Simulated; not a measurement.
Values are calculated unless marked as measured or tabulated.
Initial-state core-level shifts of neutral copernicium when its valence configuration changes from [Rn] 5f14 6d10 7s2. Code: a radial shooting solver on a logarithmic mesh with Libxc functionals. Model: Dirac Kohn-Sham, BLYP, spin-unpolarised, spherical densities, finite nucleus; open shells fill j = l - 1/2 first; Fermi nuclear charge, rms radius 6.07 fm (estimated from 0.836 A^(1/3) + 0.57 fm). Shifts are changes of the shell-averaged eigenvalues in eV (positive: less bound); the change of the density at the nucleus, which sets a Mossbauer isomer shift, is in e/bohr^3, on a base of 3.5e+07.

valence                     2s       2p       4s       5d  density at nucleus
5f14 6d10 7s1 7p1       -1.315   -1.313   -1.329   -1.327               -1405
5f13 6d10 7s2 7p1      -11.865  -11.862  -12.500  -10.644               +1600
5f14 6d9.5 7s2 7p0.5    -1.490   -1.490   -1.491   -1.485                +249
5f14 6d9 7s2 7p1        -2.981   -2.980   -2.980   -2.965                +516
5f14 6d8 7s2 7p2        -5.980   -5.979   -5.972   -5.932               +1104
5f13 6d9 7s2 7p2       -14.979  -14.976  -15.605  -13.716               +2215
5f14 6d10 7s1.5 7p0.5   -0.676   -0.675   -0.683   -0.682                -691
5f14 6d10 7s0.5 7p1.5   -1.923   -1.920   -1.945   -1.941               -2139
5f13.5 6d10 7s2 7p0.5   -5.877   -5.876   -6.195   -5.289                +782

Timing: 10 timed runs behind this needed 0.19 to 0.21 s of wall time each (median 0.21 s), on one thread of Arm Neoverse V2. The hosts were shared with other jobs, which can slow a run.
